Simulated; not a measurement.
Geometry optimisation of C2H5CuS⁺, that is Cu(C2H4)(SH) with one electron fewer.

```yaml
crystal:
  periodic: [false, false, false]
  atoms:
    - {symbol: Cu, position_ang: [0.150647, 0.042264, -0.843711]}
    - {symbol: C, position_ang: [0.338608, -0.596556, 1.096468]}
    - {symbol: C, position_ang: [-0.111347, 0.699183, 1.081674]}
    - {symbol: H, position_ang: [-0.354074, -1.439747, 1.191237]}
    - {symbol: H, position_ang: [1.402402, -0.829751, 1.213464]}
    - {symbol: H, position_ang: [0.577778, 1.544025, 1.186578]}
    - {symbol: H, position_ang: [-1.178297, 0.932915, 1.163961]}
    - {symbol: S, position_ang: [0.224120, 0.044502, -2.983052]}
    - {symbol: H, position_ang: [-1.049836, -0.396844, -3.106618]}
basis:
  gaussian: {orbitals: def2-SVP}
total_charge: 1
magnetization: {spin_polarized: true, initial_magnetization: 1}
hamiltonian: {xc: pbe0, dispersion: d4}
scf: {omitted_lower_state_checks: [starts]}
output: {orbitals: {seedname: orbitals}}
relax: {f_tol: 0.02, max_steps: 100}
```

```sh
$ dft run in.yaml --threads 4 --pin off --events-out ev --progress --plain --max-ram 3916MiB
```

It prints (some lines left out):

```
Functional definition: PBE0
mean field -57599.92909976 eV, -2116.7583517820 hartree, gradient 3.1e-5 eV, S^2 0.754055; 0 other end points of the search recorded, 0 dependent functions left out
relax step   1: F+E_penalty+E_count = -57600.05944940 eV  Δ(F+E_penalty+E_count) = +0.000e0 eV  max|allowed force component| = 7.060e-1 eV/Å  Δτ_max = 0.0000 Å  (36 SCF iters, accepted)
mean field -57599.99884829 eV, -2116.7609149933 hartree, gradient 2.0e-5 eV, S^2 0.754124; 0 other end points of the search recorded, 0 dependent functions left out
relax step   2: F+E_penalty+E_count = -57600.12774624 eV  Δ(F+E_penalty+E_count) = -6.830e-2 eV  max|allowed force component| = 3.950e-1 eV/Å  Δτ_max = 0.1681 Å  (39 SCF iters, accepted)
mean field -57600.02714325 eV, -2116.7619548137 hartree, gradient 1.8e-5 eV, S^2 0.754199; 0 other end points of the search recorded, 0 dependent functions left out
relax step   3: F+E_penalty+E_count = -57600.15483466 eV  Δ(F+E_penalty+E_count) = -2.709e-2 eV  max|allowed force component| = 1.800e-1 eV/Å  Δτ_max = 0.0761 Å  (41 SCF iters, accepted)
mean field -57600.02984884 eV, -2116.7620542424 hartree, gradient 2.0e-5 eV, S^2 0.754222; 0 other end points of the search recorded, 0 dependent functions left out
relax step   4: F+E_penalty+E_count = -57600.15754556 eV  Δ(F+E_penalty+E_count) = -2.711e-3 eV  max|allowed force component| = 1.924e-1 eV/Å  Δτ_max = 0.0650 Å  (42 SCF iters, accepted)
mean field -57600.03174596 eV, -2116.7621239603 hartree, gradient 1.4e-5 eV, S^2 0.754219; 0 other end points of the search recorded, 0 dependent functions left out
relax step   5: F+E_penalty+E_count = -57600.15944544 eV  Δ(F+E_penalty+E_count) = -1.900e-3 eV  max|allowed force component| = 5.954e-3 eV/Å  Δτ_max = 0.0360 Å  (41 SCF iters, accepted)
mean field -57600.03179124 eV, -2116.7621256244 hartree, gradient 2.5e-5 eV, S^2 0.754221; 0 other end points of the search recorded, 0 dependent functions left out
relax step   6: F+E_penalty+E_count = -57600.15949068 eV  Δ(F+E_penalty+E_count) = -4.524e-5 eV  max|allowed force component| = 2.025e-2 eV/Å  Δτ_max = 0.0294 Å  (46 SCF iters, accepted)
mean field -57600.03179981 eV, -2116.7621259393 hartree, gradient 1.5e-5 eV, S^2 0.754220; 0 other end points of the search recorded, 0 dependent functions left out
relax step   7: F+E_penalty+E_count = -57600.15951316 eV  Δ(F+E_penalty+E_count) = -2.248e-5 eV  max|allowed force component| = 2.751e-3 eV/Å  Δτ_max = 0.0024 Å  (35 SCF iters, accepted)
mean field -57600.03181481 eV, -2116.7621264905 hartree, gradient 1.6e-5 eV, S^2 0.754220; 0 other end points of the search recorded, 0 dependent functions left out
relax step   8: F+E_penalty+E_count = -57600.15953051 eV  Δ(F+E_penalty+E_count) = -1.735e-5 eV  max|allowed force component| = 5.656e-3 eV/Å  Δτ_max = 0.0042 Å  (37 SCF iters, accepted)
mean field -57600.03182264 eV, -2116.7621267782 hartree, gradient 1.8e-5 eV, S^2 0.754228; 0 other end points of the search recorded, 0 dependent functions left out
relax step   9: F+E_penalty+E_count = -57600.15956194 eV  Δ(F+E_penalty+E_count) = -3.143e-5 eV  max|allowed force component| = 1.640e-1 eV/Å  Δτ_max = 0.0982 Å  (43 SCF iters, accepted)
mean field -57600.03250034 eV, -2116.7621516830 hartree, gradient 1.5e-5 eV, S^2 0.754225; 0 other end points of the search recorded, 0 dependent functions left out
relax step  10: F+E_penalty+E_count = -57600.16022481 eV  Δ(F+E_penalty+E_count) = -6.629e-4 eV  max|allowed force component| = 5.387e-2 eV/Å  Δτ_max = 0.0152 Å  (38 SCF iters, accepted)
mean field -57600.03551042 eV, -2116.7622623016 hartree, gradient 1.3e-5 eV, S^2 0.754244; 0 other end points of the search recorded, 0 dependent functions left out
relax step  11: F+E_penalty+E_count = -57600.16336954 eV  Δ(F+E_penalty+E_count) = -3.145e-3 eV  max|allowed force component| = 3.072e-2 eV/Å  Δτ_max = 0.1472 Å  (47 SCF iters, accepted)
mean field -57600.03721492 eV, -2116.7623249409 hartree, gradient 1.5e-5 eV, S^2 0.754270; 0 other end points of the search recorded, 0 dependent functions left out
relax step  12: F+E_penalty+E_count = -57600.16500469 eV  Δ(F+E_penalty+E_count) = -1.635e-3 eV  max|allowed force component| = 2.558e-1 eV/Å  Δτ_max = 0.0853 Å  (43 SCF iters, accepted)
mean field -57600.03879587 eV, -2116.7623830398 hartree, gradient 2.2e-5 eV, S^2 0.754299; 0 other end points of the search recorded, 0 dependent functions left out
relax step  13: F+E_penalty+E_count = -57600.16663347 eV  Δ(F+E_penalty+E_count) = -1.629e-3 eV  max|allowed force component| = 3.896e-1 eV/Å  Δτ_max = 0.1999 Å  (47 SCF iters, accepted)
mean field -57600.05175694 eV, -2116.7628593503 hartree, gradient 1.8e-5 eV, S^2 0.754332; 0 other end points of the search recorded, 0 dependent functions left out
relax step  14: F+E_penalty+E_count = -57600.17966447 eV  Δ(F+E_penalty+E_count) = -1.303e-2 eV  max|allowed force component| = 7.962e-2 eV/Å  Δτ_max = 0.2000 Å  (48 SCF iters, accepted)
mean field -57600.05062445 eV, -2116.7628177318 hartree, gradient 2.0e-5 eV, S^2 0.754354; 0 other end points of the search recorded, 0 dependent functions left out
relax step  15: F+E_penalty+E_count = -57600.17869976 eV  Δ(F+E_penalty+E_count) = +9.647e-4 eV  max|allowed force component| = 2.148e-1 eV/Å  Δτ_max = 0.1279 Å  (44 SCF iters, rejected (line search))
mean field -57600.05444141 eV, -2116.7629580025 hartree, gradient 2.2e-5 eV, S^2 0.754339; 0 other end points of the search recorded, 0 dependent functions left out
relax step  16: F+E_penalty+E_count = -57600.18234615 eV  Δ(F+E_penalty+E_count) = -2.682e-3 eV  max|allowed force component| = 3.618e-2 eV/Å  Δτ_max = 0.0639 Å  (44 SCF iters, accepted)
mean field -57600.05652860 eV, -2116.7630347054 hartree, gradient 2.4e-5 eV, S^2 0.754346; 0 other end points of the search recorded, 0 dependent functions left out
relax step  17: F+E_penalty+E_count = -57600.18446763 eV  Δ(F+E_penalty+E_count) = -2.121e-3 eV  max|allowed force component| = 5.834e-2 eV/Å  Δτ_max = 0.1000 Å  (42 SCF iters, accepted)
mean field -57600.05528084 eV, -2116.7629888511 hartree, gradient 2.4e-5 eV, S^2 0.754368; 0 other end points of the search recorded, 0 dependent functions left out
relax step  18: F+E_penalty+E_count = -57600.18325105 eV  Δ(F+E_penalty+E_count) = +1.217e-3 eV  max|allowed force component| = 2.831e-1 eV/Å  Δτ_max = 0.1050 Å  (43 SCF iters, rejected (line search))
mean field -57600.05739055 eV, -2116.7630663816 hartree, gradient 1.9e-5 eV, S^2 0.754350; 0 other end points of the search recorded, 0 dependent functions left out
relax step  19: F+E_penalty+E_count = -57600.18530490 eV  Δ(F+E_penalty+E_count) = -8.373e-4 eV  max|allowed force component| = 3.244e-2 eV/Å  Δτ_max = 0.0525 Å  (44 SCF iters, accepted)
mean field -57600.05822865 eV, -2116.7630971811 hartree, gradient 2.0e-5 eV, S^2 0.754352; 0 other end points of the search recorded, 0 dependent functions left out
relax step  20: F+E_penalty+E_count = -57600.18615810 eV  Δ(F+E_penalty+E_count) = -8.532e-4 eV  max|allowed force component| = 3.080e-2 eV/Å  Δτ_max = 0.0518 Å  (45 SCF iters, accepted)
mean field -57600.05826037 eV, -2116.7630983469 hartree, gradient 1.7e-5 eV, S^2 0.754357; 0 other end points of the search recorded, 0 dependent functions left out
relax step  21: F+E_penalty+E_count = -57600.18619757 eV  Δ(F+E_penalty+E_count) = -3.947e-5 eV  max|allowed force component| = 9.499e-2 eV/Å  Δτ_max = 0.0465 Å  (44 SCF iters, accepted)
mean field -57600.05851845 eV, -2116.7631078312 hartree, gradient 2.5e-5 eV, S^2 0.754353; 0 other end points of the search recorded, 0 dependent functions left out
relax step  22: F+E_penalty+E_count = -57600.18644785 eV  Δ(F+E_penalty+E_count) = -2.503e-4 eV  max|allowed force component| = 1.885e-2 eV/Å  Δτ_max = 0.0051 Å  (37 SCF iters, accepted)
mean field -57600.05851845 eV, -2116.7631078312 hartree, gradient 2.5e-5 eV, S^2 0.754353; 0 other end points of the search recorded, 0 dependent functions left out
Total energy: -57600.18649229 eV, -2116.7678107831 hartree
Atom 0 at     0.012734    -0.222965    -0.854037 Å, force    -0.001429    -0.000230     0.001504 eV/Å
Atom 1 at     0.434328    -0.552876     1.230465 Å, force     0.002377    -0.009416    -0.001510 eV/Å
Atom 2 at    -0.173880     0.656290     1.096967 Å, force     0.001457     0.006114     0.000967 eV/Å
Atom 3 at    -0.140562    -1.458857     1.460283 Å, force     0.001483     0.000259     0.000490 eV/Å
Atom 4 at     1.527724    -0.643213     1.253827 Å, force    -0.003732     0.001885     0.000812 eV/Å
Atom 5 at     0.410099     1.581507     1.013205 Å, force    -0.001428     0.002271    -0.001859 eV/Å
Atom 6 at    -1.258766     0.766060     1.219654 Å, force     0.000309    -0.001024     0.000796 eV/Å
Atom 7 at    -0.072854    -0.625957    -3.020672 Å, force    -0.012172     0.018854    -0.007831 eV/Å
Atom 8 at    -0.738823     0.500003    -3.399691 Å, force     0.013134    -0.018714     0.006629 eV/Å
Dipole moment:    -0.108240     0.226488     0.107558 e Å
Checks for a lower state left out: starts
```

Run time 69 s (4 threads of Arm Neoverse V1 on a shared host).

No other spin state of charge 1 was run.
